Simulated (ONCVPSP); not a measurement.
# revPBE ONCV dataset for Fr, scalar-relativistic all-electron reference.

- Element: Fr
- Generator: ONCVPSP 4.0.1
- Type: optimised norm-conserving Vanderbilt (ONCV)
- Functional: revPBE
- Relativity: scalar-relativistic
- Frozen core: [Xe] 4f14 5d10
- Valence charge: 9
- Reference configuration: 6s2 6p6 7s0.5 7p0.5
- Partial waves: 6s+7s: rc 3.20 bohr, ncon 4, nbas 9, qcut 4.2 1/bohr, 2 projectors; 6p+7p: rc 4.00 bohr, ncon 4, nbas 8, qcut 3.8 1/bohr, 2 projectors; d scattering state at 0.29 Ha: rc 4.25 bohr, ncon 4, nbas 7, qcut 2.2 1/bohr, 2 projectors, debl 3.7 Ha
- Local potential: polynomial inside 2.40 bohr (lpopt 5, dvloc0 0 Ha)
- Core correction: Teter function, fcfact 5.25, rcfact 1.4

In the d channel the program set the typed energies aside and used 0.050, 3.750 Ha.

Problem. Estimate the cutoffs (Ha) at which the residual kinetic energy of the hardest occupied pseudo-wave falls to 1 and 0.1 mHa per electron.

Solution. 4.8 Ha and 6.2 Ha.

Problem. What does a ghost test show?

Solution. No bound ghost flagged; GHOST(+) flagged for d at 80.9 eV.

Problem. Tests: 6s2 6p6 7s1 7p0; 6s2 6p6 7s0 7p0; 6s2 6p6 7s0.5 7p0; 6s1 6p6 7s1 7p0. Which has the largest error in its energy relative to the reference configuration, and how large is it?

Solution. 6s1 6p6 7s1 7p0, with -189 meV (all-electron minus pseudo) on +32.51 eV.

Run time: the ONCVPSP run behind this needed 7.7 s (wall time) on one thread (processor not recorded).
